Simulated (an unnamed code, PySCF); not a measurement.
Input for PySCF:
```python
from pyscf import gto, scf, dft

mol = gto.Mole()
mol.atom = '''
    Ti    0.19602624   -0.03307698    0.08517431
    O    -1.51939867    0.14731289    0.35357079
    C    -1.98994423    0.64490125    1.57025692
    H    -1.59867019    1.66230384    1.74866106
    H    -3.08982221    0.68845792    1.54398018
    H    -1.68060457   -0.00915351    2.40409188
    O     0.33180974   -0.84766475   -1.42954178
    C    -0.42435284   -0.66480244   -2.58306497
    H     0.01990371    0.11992038   -3.21776086
    H    -0.44832220   -1.60085573   -3.16140320
    H    -1.46054878   -0.38028409   -2.32597764
    O     0.88996103   -0.95604241    1.37931825
    C     0.88730172   -2.34777466    1.38082381
    H     1.41376826   -2.74208824    0.49486502
    H     1.39712590   -2.71598517    2.28409083
    H    -0.14871883   -2.73233309    1.38303900
    O     0.89298050    1.55622209    0.11421783
    C     0.65260328    2.51505484   -0.86437782
    H    -0.40364078    2.48363879   -1.19361958
    H     0.86303675    3.51669816   -0.45871038
    H     1.30744687    2.35447787   -1.73743967
'''
mol.basis = 'sto-3g'
mol.verbose = 3
mol.build()

mf = dft.RKS(mol)
mf.xc = 'b3lyp'
mf.grids.atom_grid = (99, 590)
mf.grids.prune = None
mf.kernel()
```

Question: Write the same job for the unnamed code.

Answer: Several could match; the one computed here: 
Unnamed-code input:
```yaml
crystal:
  periodic: [false, false, false]
  atoms:
    - {symbol: Ti, position_ang: [0.19602624, -0.03307698, 0.08517431]}
    - {symbol: O, position_ang: [-1.51939867, 0.14731289, 0.35357079]}
    - {symbol: C, position_ang: [-1.98994423, 0.64490125, 1.57025692]}
    - {symbol: H, position_ang: [-1.59867019, 1.66230384, 1.74866106]}
    - {symbol: H, position_ang: [-3.08982221, 0.68845792, 1.54398018]}
    - {symbol: H, position_ang: [-1.68060457, -0.00915351, 2.40409188]}
    - {symbol: O, position_ang: [0.33180974, -0.84766475, -1.42954178]}
    - {symbol: C, position_ang: [-0.42435284, -0.66480244, -2.58306497]}
    - {symbol: H, position_ang: [0.01990371, 0.11992038, -3.21776086]}
    - {symbol: H, position_ang: [-0.44832220, -1.60085573, -3.16140320]}
    - {symbol: H, position_ang: [-1.46054878, -0.38028409, -2.32597764]}
    - {symbol: O, position_ang: [0.88996103, -0.95604241, 1.37931825]}
    - {symbol: C, position_ang: [0.88730172, -2.34777466, 1.38082381]}
    - {symbol: H, position_ang: [1.41376826, -2.74208824, 0.49486502]}
    - {symbol: H, position_ang: [1.39712590, -2.71598517, 2.28409083]}
    - {symbol: H, position_ang: [-0.14871883, -2.73233309, 1.38303900]}
    - {symbol: O, position_ang: [0.89298050, 1.55622209, 0.11421783]}
    - {symbol: C, position_ang: [0.65260328, 2.51505484, -0.86437782]}
    - {symbol: H, position_ang: [-0.40364078, 2.48363879, -1.19361958]}
    - {symbol: H, position_ang: [0.86303675, 3.51669816, -0.45871038]}
    - {symbol: H, position_ang: [1.30744687, 2.35447787, -1.73743967]}
basis:
  gaussian:
    orbitals: STO-3G
hamiltonian:
  xc: b3lyp
accuracy: high
```

Both were run: PySCF gave -1295.488386 Eh and the unnamed code -1295.488386 Eh, 0.000 mEh apart.
